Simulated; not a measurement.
Values are calculated unless marked as measured or tabulated.
Species: Ga V. Configuration: [Ar] 3d9. Level of theory: scalar-relativistic Kohn-Sham, PW91, spin-unpolarised, spherical densities, point nucleus (a radial shooting solver on a logarithmic mesh with Libxc functionals).

Local quantities along the radius. ELF = 1/(1 + alpha^2) is the electron localisation function; alpha = (tau - tau_W)/tau_unif compares the Pauli kinetic energy density with that of the uniform gas. tau is taken from the large components.

```
   r/bohr * ELF (the largest magnitude, 1, reaches the edge; | marks zero)
 0.003701 |                                                      *
 0.004173 |                                                      *
 0.004705 |                                                      *
 0.005263 |                                                      *
 0.005934 |                                                      *
  0.00669 |                                                      *
 0.007543 |                                                      *
 0.008437 |                                                      *
 0.009513 |                                                      *
  0.01073 |                                                      *
  0.01209 |                                                      *
  0.01353 |                                                      *
  0.01525 |                                                      *
   0.0172 |                                                      *
  0.01939 |                                                      *
  0.02169 |                                                      *
  0.02445 |                                                     *
  0.02757 |                                                     *
  0.03108 |                                                    *
  0.03477 |                                                   *
   0.0392 |                                                *
   0.0442 |                                          *
  0.04983 |                                   *
  0.05574 |                          *
  0.06284 |                   *
  0.07085 |                *
  0.07989 |               *
  0.08936 |                  *
   0.1007 |                       *
   0.1136 |                               *
   0.1281 |                                     *
   0.1433 |                                         *
   0.1615 |                                           *
   0.1821 |                                           *
   0.2053 |                                       *
   0.2297 |                                 *
    0.259 |                      *
    0.292 |              *
   0.3292 |           *
   0.3682 |              *
   0.4151 |                       *
   0.4681 |                                *
   0.5278 |                                      *
   0.5903 |                                         *
   0.6656 |                                          *
   0.7504 |                                        *
   0.8461 |                                     *
   0.9464 |                                *
    1.067 |                         *
    1.203 |                 *
    1.356 |         *
    1.517 |     *
    1.711 |  *
    1.929 |*
    2.175 *
    2.432 *
    2.743 *
```

On this mesh the ELF has minima near r = 0.080, 0.33 bohr, which separate the shells, and maxima near 0.16 (0.80), 0.67 (0.78).

Self-consistent cycle (total energy in hartree, residual of the potential): 1: -1929.260061, 1e+01; 2: -1936.897620, 6e+00; 3: -1939.731728, 8e-01; 4: -1939.798373, 9e-01; 5: -1939.892576, 7e-02; 6: -1939.893331, 2e-02; 7: -1939.893458, 5e-03; 8: -1939.893460, 1e-04; 9: -1939.893460, 2e-04; 10: -1939.893460, 2e-05; 11: -1939.893460, 1e-06; 12: -1939.893460, 5e-07; 13: -1939.893460, 5e-08; 14: -1939.893460, 1e-09.

Cost: the run behind this took 0.08 s (wall time) on one thread of Arm Neoverse V2. The host was shared with other jobs, which can slow a run.
